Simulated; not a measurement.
Values are calculated unless marked as measured or tabulated.
Hs V, 104 electrons, occupied as [Xe] 4f14 5d10 5f14 6s1.75 6p6 6d4 7s0.25 (fractional occupations, a model configuration).

Level of theory: scalar-relativistic Kohn-Sham, SCAN, spin-unpolarised, spherical densities, finite nucleus; meta-GGA in the generalised Kohn-Sham scheme; Fermi nuclear charge, rms radius 5.97 fm (estimated from 0.836 A^(1/3) + 0.57 fm) (a radial shooting solver on a logarithmic mesh with Libxc functionals).

Energy parts (hartree):
| part | energy |
|---|---|
| total | -42526.9822 |
| kinetic | 54623.7809 |
| electron-nucleus | -111677.5407 |
| Hartree | 15162.7403 |
| exchange-correlation | -635.9627 |

Orbitals (lengths in bohr, moments of r in powers of bohr; r(max) is where P^2 peaks):
| orbital | occ. | eigenvalue (hartree) | r(max) |
|---|---|---|---|
| 1s | 2 | -6406.867 | 0.005801 |
| 2s | 2 | -1284.059 | 0.03680 |
| 2p | 6 | -989.5241 | 0.03346 |
| 3s | 2 | -342.3114 | 0.1059 |
| 3p | 6 | -263.0814 | 0.1132 |
| 3d | 10 | -210.9947 | 0.09365 |
| 4s | 2 | -97.08533 | 0.2348 |
| 4p | 6 | -71.36224 | 0.2594 |
| 4d | 10 | -51.42998 | 0.2621 |
| 4f | 14 | -32.40514 | 0.2222 |
| 5s | 2 | -25.33480 | 0.4710 |
| 5p | 6 | -16.91935 | 0.5352 |
| 5d | 10 | -9.78396 | 0.5896 |
| 6s | 1.75 | -5.45092 | 0.9550 |
| 6p | 6 | -3.33705 | 1.156 |
| 5f | 14 | -3.23900 | 0.6673 |
| 6d | 4 | -1.66913 | 1.508 |
| 7s | 0.25 | -1.58508 | 2.087 |

The highest occupied level is 7s at -43.132 eV. The electron density at the nucleus is 2.819e+07 e/bohr^3 (large components only). The density falls to 0.001 e/bohr^3 at r = 3.45 bohr.

Empty levels of this run are not shown, since the potential may be unsettled where no density lies.

Run time: the calculation behind this took 0.24 s on one thread (processor not recorded).
